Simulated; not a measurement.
Results of a calculation; reference values are marked as such.
Ce, 58 electrons, occupied as [Kr] 4d10 4f1 5s2 5p5 5d2 6s2 (not the ground configuration). Level of theory: Dirac Kohn-Sham, PBE, spin-unpolarised, spherical densities, point nucleus; open shells fill j = l - 1/2 first (a radial shooting solver on a logarithmic mesh with Libxc functionals).

Unscreened Slater integrals over Kohn-Sham orbitals (cm^-1). Large and small components are both included. Empty in this configuration: 4f7/2.

F0(5d3/2,5d3/2): 72963
F2(5d3/2,5d3/2): 36936
F0(5d3/2,6s1/2): 54507
G2(5d3/2,6s1/2): 15806
F0(5d3/2,4f5/2): 93871
F2(5d3/2,4f5/2): 25596
G1(5d3/2,4f5/2): 14331
G3(5d3/2,4f5/2): 10930
F0(5d3/2,5p3/2): 86430
F2(5d3/2,5p3/2): 40536
G1(5d3/2,5p3/2): 46990
G3(5d3/2,5p3/2): 28885
F0(5d3/2,4f7/2): 93752
F2(5d3/2,4f7/2): 25788
G3(5d3/2,4f7/2): 11118
G5(5d3/2,4f7/2): 8306.7
F0(6s1/2,6s1/2): 47045
F0(6s1/2,4f5/2): 61067
G3(6s1/2,4f5/2): 2467.3
F0(6s1/2,5p3/2): 58613
G1(6s1/2,5p3/2): 4404.2
F0(6s1/2,4f7/2): 61029
G3(6s1/2,4f7/2): 2510.1
F0(4f5/2,4f5/2): 191640
F2(4f5/2,4f5/2): 89179
F4(4f5/2,4f5/2): 55573
F0(4f5/2,5p3/2): 131430
F2(4f5/2,5p3/2): 48844
G2(4f5/2,5p3/2): 28072
G4(4f5/2,5p3/2): 21276
F0(4f5/2,4f7/2): 190740
F2(4f5/2,4f7/2): 88725
F4(4f5/2,4f7/2): 55283
G2(4f5/2,4f7/2): 88600
G4(4f5/2,4f7/2): 55209
G6(4f5/2,4f7/2): 39610
F0(5p3/2,5p3/2): 111920
F2(5p3/2,5p3/2): 60354
F0(5p3/2,4f7/2): 131140
F2(5p3/2,4f7/2): 49026
G2(5p3/2,4f7/2): 28432
G4(5p3/2,4f7/2): 21505
F0(4f7/2,4f7/2): 189860
F2(4f7/2,4f7/2): 88281
F4(4f7/2,4f7/2): 54999
F6(4f7/2,4f7/2): 39457

The run behind this took 0.26 s (wall time) on one thread (processor not recorded).
